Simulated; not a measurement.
The numbers below are computed, except where a source is named.
Correlation energies from several functionals, in hartree. Species: Hf4+ [Xe] 4f14; Lu+ [Xe] 4f14 6s2; Eu45+ [Ar]. Level of theory: non-relativistic Kohn-Sham, PBE, spin-polarised, spherical densities, point nucleus (a radial shooting solver on a logarithmic mesh with Libxc functionals). Every spin shell is full or empty, so the densities are truly spherical. Functionals are evaluated on that one density, not self-consistently.

functional     Hf4+      Lu+     Eu45+
PW92        -7.1723  -7.1834   -2.2542
VWN5        -7.2024  -7.2133   -2.2619
PZ          -7.1766  -7.1876   -2.2612
Wigner      -3.7061  -3.7780   -1.0005
Chachiyo    -7.0933  -7.1018   -2.2393
PBEsol      -4.6649  -4.6786   -1.0500
LYP         -3.7321  -3.7666  -0.94363
P86         -4.6798  -4.6967   -1.3342
AM05        -6.7451  -6.7482   -2.0639
OP (B88)    -3.6659  -3.6782  -0.95220
revTPSS     -4.1926  -4.2055  -0.90704
SCAN        -4.2044  -4.2345  -0.89674
r2SCAN      -4.2205  -4.2526  -0.90498
B95         -5.1871  -5.1758   -1.3743
Tao-Mo      -4.0627  -4.0674  -0.84297

Timing: 3 timed runs behind this took 0.13 to 0.33 s of wall time each, on one thread (processor not recorded).
